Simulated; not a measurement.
The gradient vanishes at this geometry of GeH5 (point group D3h).

```xyz
6

Ge     0.0000     0.0000     0.0002
H      0.0000     0.0000     1.5442
H      1.6695     0.0000    -0.0005
H      0.0000     1.3372    -0.7716
H     -1.6695     0.0000    -0.0005
H      0.0000    -1.3372    -0.7716
```
Charge 0, spin multiplicity 2.

### Question
Is this stationary point a minimum or a saddle point for frozen-core CCSD(T)/def2-TZVP, unrestricted? Give the evidence from the Hessian.

### Answer
First-order saddle, 606i cm⁻¹. Harmonic wavenumbers (cm⁻¹): 606i, 338, 338, 772, 773, 944, 944, 1417, 1446, 2084, 2118, 2118. The lowest imaginary mode moves mainly H4, H6, H2, H3, H5. Stepping along it and relaxing lowers the energy by 60.8 kJ/mol: it ends as separated GeH4 + H (closest contact H2···H3 3.8 Å), SMILES [GeH4].[H], and the point group is then C3v (shallow minimum of a very loose contact (lowest mode 35 cm⁻¹)). At the final point <S²> of the reference = 0.75. At the end point: Which piece holds the spin is not read from the run. At the end point: Distances between the pieces and their soft modes are only loosely converged.
